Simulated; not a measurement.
Start from `CC[SiH2]F` and change one atom or group to get `FC[SiH2]F`.

PBE0-D4/def2-TZVP geometries, multiplicity 1. Each molecule was computed in one conformer, which needn't be the lowest.

```
                                                                                  property  `CC[SiH2]F`
                                                       HOMO energy (B3LYP/def2-TZVPP) / eV        -8.42
                                        size of the dipole moment (ωB97M-V/def2-TZVPP) / D         1.73
                                                   HOMO–LUMO gap (ωB97M-V/def2-TZVPP) / eV        12.99
                                                      HOMO–LUMO gap (PBE0/def2-TZVPP) / eV         9.07
                                                        LUMO energy (PBE0/def2-TZVPP) / eV         0.46
ideal-gas entropy at 298 K and 1 bar (rigid rotor, harmonic PBE0-D4/def2-TZVP) / J/(mol·K)          319
```

Question: Give the same properties after the change, and the shifts. (Estimate.)

Answer: Computed: 
| property | `FC[SiH2]F` | shift |
| --- | --- | --- |
| HOMO energy (B3LYP/def2-TZVPP) / eV | -8.65 | -0.23 |
| size of the dipole moment (ωB97M-V/def2-TZVPP) / D | 2.17 | 0.44 |
| HOMO–LUMO gap (ωB97M-V/def2-TZVPP) / eV | 12.99 | 0.00 |
| HOMO–LUMO gap (PBE0/def2-TZVPP) / eV | 8.95 | -0.12 |
| LUMO energy (PBE0/def2-TZVPP) / eV | 0.09 | -0.37 |
| ideal-gas entropy at 298 K and 1 bar (rigid rotor, harmonic PBE0-D4/def2-TZVP) / J/(mol·K) | 309 | -10 |

With PBE0 the HOMO falls by 0.25 eV and the LUMO falls by 0.37 eV, so the gap narrows by about 0.12 eV. PBE moves the HOMO by -0.02 eV and ωB97M-V by -0.31 eV. The zero-point energy changes by -93.7 kJ/mol with -9 modes. Dipoles are sizes alone; their direction can turn.

B3LYP here is the variant with VWN-RPA as its local correlation; programs differ in this.

Positive LUMOs are unbound, so they and the gaps depend on the basis.

Wall-clock times of runs on species here (8 to 11 atoms): PBE0-D4/def2-TZVPP single point (2 runs), 3 to 3.2 s each on 2 threads; B97M-V/def2-TZVPP single point (2 runs), 8.5 to 9.5 s each on 2 threads; wB97M-V/def2-TZVPP single point (2 runs), 12 s each on 2 threads; PBE0-D4/def2-TZVP relaxation (2 runs), 22 s each on 2 threads, plus one NVIDIA H100 GPU for one of the runs; PBE0-D4/def2-TZVP vibrational analysis (2 runs), 1.7 min each on 2 threads, plus one NVIDIA H100 GPU for one of the runs. They ran on AMD EPYC 7R13 or Arm Neoverse V1. The hosts and some GPUs were shared, so the times are rough. The program was a development build.
